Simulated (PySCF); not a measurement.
Isomers of C2H14N2OSi3, mass 166.041 u with the commonest isotopes. Level of theory: PBE0/pcSseg-1 in PySCF (dipole) on a GFN2-xTB geometry, gas phase. One conformer each, none proved a minimum here; rigid rotors.

Question: Order these by rotational constant B, largest first.
A. `[CH3:1][SiH2:2][Si@@:3]([CH3:4])([OH:5])[NH:6][SiH2:7][NH2:8]` with C1–Si2–Si3–C4 -6°, Si2–Si3–O5–H 81°, Si2–Si3–N6–Si7 -155°, Si3–N6–Si7–N8 -177°, N6–Si7–N8–H 177° and -50°
B. `[CH3:1][SiH2:2][CH2:3][Si:4]([NH2:5])([NH2:6])[O:7][SiH3:8]` with C1–Si2–C3–Si4 67°, Si2–C3–Si4–N5 -175°, C3–Si4–N5–H -44° and -179°, C3–Si4–N6–H 156° and -70°, C3–Si4–O7–Si8 -32°
C. `[CH3:1][NH:2][Si@H:3]([CH2:4][SiH2:5][OH:6])[SiH2:7][NH2:8]` with C1–N2–Si3–C4 62°, N2–Si3–C4–Si5 169°, Si3–C4–Si5–O6 62°, C4–Si5–O6–H -46°, N2–Si3–Si7–N8 -173°

Answer: B (854.2 MHz), C (826.6 MHz), A (566.3 MHz).

Question: Order these by radius of gyration √(Σ m r²/M), largest first.
A. `[CH3:1][SiH2:2][Si@@:3]([CH3:4])([OH:5])[NH:6][SiH2:7][NH2:8]` with C1–Si2–Si3–C4 -6°, Si2–Si3–O5–H 81°, Si2–Si3–N6–Si7 -155°, Si3–N6–Si7–N8 -177°, N6–Si7–N8–H 177° and -50°
B. `[CH3:1][NH:2][Si@H:3]([CH2:4][SiH2:5][OH:6])[SiH2:7][NH2:8]` with C1–N2–Si3–C4 62°, N2–Si3–C4–Si5 169°, Si3–C4–Si5–O6 62°, C4–Si5–O6–H -46°, N2–Si3–Si7–N8 -173°
C. `[CH3:1][SiH2:2][CH2:3][Si:4]([NH2:5])([NH2:6])[O:7][SiH3:8]` with C1–Si2–C3–Si4 67°, Si2–C3–Si4–N5 -175°, C3–Si4–N5–H -44° and -179°, C3–Si4–N6–H 156° and -70°, C3–Si4–O7–Si8 -32°

Answer: A (2.531 Å), B (2.371 Å), C (2.307 Å).

Question: Order these by rotational constant A, largest first.
A. `[CH3:1][SiH2:2][CH2:3][Si:4]([NH2:5])([NH2:6])[O:7][SiH3:8]` with C1–Si2–C3–Si4 67°, Si2–C3–Si4–N5 -175°, C3–Si4–N5–H -44° and -179°, C3–Si4–N6–H 156° and -70°, C3–Si4–O7–Si8 -32°
B. `[CH3:1][SiH2:2][Si@@:3]([CH3:4])([OH:5])[NH:6][SiH2:7][NH2:8]` with C1–Si2–Si3–C4 -6°, Si2–Si3–O5–H 81°, Si2–Si3–N6–Si7 -155°, Si3–N6–Si7–N8 -177°, N6–Si7–N8–H 177° and -50°
C. `[CH3:1][NH:2][Si@H:3]([CH2:4][SiH2:5][OH:6])[SiH2:7][NH2:8]` with C1–N2–Si3–C4 62°, N2–Si3–C4–Si5 169°, Si3–C4–Si5–O6 62°, C4–Si5–O6–H -46°, N2–Si3–Si7–N8 -173°

Answer: B (1948 MHz), C (1369 MHz), A (1260 MHz).

| SMILES | point group | Ia (u·Å²) | Ib (u·Å²) | Ic (u·Å²) | κ | μa (D) | μb (D) | μc (D) |
| --- | --- | --- | --- | --- | --- | --- | --- | --- |
| C[SiH2][Si@@](C)(O)N[SiH2]N | C1 | 259.44 | 892.35 | 975.09 | -0.93 | 1.31 | 1.35 | 0.05 |
| C[SiH2]C[Si](N)(N)O[SiH3] | C1 | 401.12 | 591.64 | 773.98 | -0.34 | 1.04 | 1.34 | 0.32 |
| CN[Si@H](C[SiH2]O)[SiH2]N | C1 | 369.17 | 611.41 | 886.61 | -0.36 | 2.74 | 2.04 | 0.71 |

Cost: 3 timed runs behind this (PBE0/pcSseg-1 NMR shielding; inputs of 22 atoms) needed 48 s to 1.9 min of wall time each, on one thread of Arm Neoverse N1 or Arm Neoverse V2. The hosts were shared with other jobs, which can slow a run.
